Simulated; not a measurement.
Species: N II. Configuration: 1s1.75 2s2 2p2.25 (fractional occupations, a model configuration). All-electron calculation, non-relativistic Kohn-Sham, PBE, spin-polarised, spherical densities, point nucleus; open shells are filled with parallel spins first. Program: a radial shooting solver on a logarithmic mesh with Libxc functionals.

Local quantities along the radius. ELF = 1/(1 + alpha^2) is the electron localisation function; alpha = (tau - tau_W)/tau_unif compares the Pauli kinetic energy density with that of the uniform gas (summed over spins).

| r (bohr) | ELF | alpha |
|---|---|---|
| 0.00719 | 1.000 | 0.002743 |
| 0.008852 | 1.000 | 0.002831 |
| 0.0109 | 1.000 | 0.002944 |
| 0.01342 | 1.000 | 0.003089 |
| 0.01639 | 1.000 | 0.003270 |
| 0.02018 | 1.000 | 0.003518 |
| 0.02484 | 1.000 | 0.003851 |
| 0.03059 | 1.000 | 0.004307 |
| 0.03766 | 1.000 | 0.004950 |
| 0.04637 | 1.000 | 0.005882 |
| 0.05664 | 1.000 | 0.007222 |
| 0.06973 | 1.000 | 0.009408 |
| 0.08585 | 1.000 | 0.01307 |
| 0.1057 | 1.000 | 0.01964 |
| 0.1301 | 0.999 | 0.03254 |
| 0.1602 | 0.996 | 0.06052 |
| 0.1957 | 0.985 | 0.1247 |
| 0.241 | 0.916 | 0.3025 |
| 0.2967 | 0.606 | 0.8068 |
| 0.3653 | 0.204 | 1.972 |
| 0.4497 | 0.102 | 2.961 |
| 0.5537 | 0.197 | 2.017 |
| 0.6817 | 0.552 | 0.9005 |
| 0.8327 | 0.806 | 0.4901 |
| 1.025 | 0.884 | 0.3627 |
| 1.262 | 0.892 | 0.3472 |
| 1.554 | 0.859 | 0.4053 |
| 1.913 | 0.754 | 0.5708 |
| 2.356 | 0.513 | 0.9747 |
| 2.877 | 0.204 | 1.974 |
| 3.543 | 0.037 | 5.128 |
| 4.362 | 0.003 | 17.27 |

On this mesh the ELF has minima near r = 0.45 bohr, which separate the shells, and maxima near 1.1 (0.89).

Cost: the run behind this took 0.11 s of wall time on one thread (processor not recorded).
